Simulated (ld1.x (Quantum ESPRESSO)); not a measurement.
Building the PAW potential for einsteinium (PBE, scalar-relativistic).

ld1.x (Quantum ESPRESSO) 7.5 input, shortened:

```
&input
   title='Es', zed=99., rel=1, dft='PBE', iswitch=3,
   config='[Rn] 5f11 6d0 7s1.75 7p0.25'
 /
 &inputp
   pseudotype=3, lpaw=.true., tm=.true., lloc=-1, rcloc=1.30,
   nlcc=.true., new_core_ps=.true., rcore=0.75,
   which_augfun='BG', rmatch_augfun=1.00
 /
8
6S  1  0   2.00   0.00  1.95  2.25  0.0
7S  2  0   1.75   0.00  1.95  2.25  0.0
6P  2  1   6.00   0.00  2.25  2.40  0.0
7P  3  1   0.25   0.00  2.25  2.40  0.0
6D  3  2   0.00   0.00  2.15  2.75  0.0
6D  3  2   0.00   0.85  2.15  2.75  0.0
5F  4  3  11.00   0.00  0.95  1.25  0.0
5F  4  3   0.00   1.10  0.95  1.25  0.0
 &test
   configts(1)='5f11 6s2 6p6 6d0 7s1.75 7p0.25'
 /
```

Task: What does a ghost test show?

Result: Ghost state, extra bound levels that the all-electron valence spectrum of the same l lacks: s at -134.2 eV (p not tested). A true bound ghost makes a file unfit for plane-wave use.

Task: Is the overlap operator S = 1 + Σ q|β⟩⟨β| positive definite (Bessel basis up to 400 Ry)?

Result: No: its lowest eigenvalue is -0.147, in the p channel, so the generalised eigenproblem breaks down once the basis is large enough.

Its largest configuration-test error is -0.3 meV (5f11 6s2 6p6 6d0 7s2 7p0). Test run stopped at test 2 of 7 (negative rho).

Its overlap operator is not positive definite in a basis up to 400 Ry (lowest eigenvalue p -0.15), so the file is unfit for use: the generalised eigenproblem breaks down once the basis is large enough, and its test numbers describe a broken file.

Timing: the calculation behind this took 1.8 s (wall time) on one thread (processor not recorded).
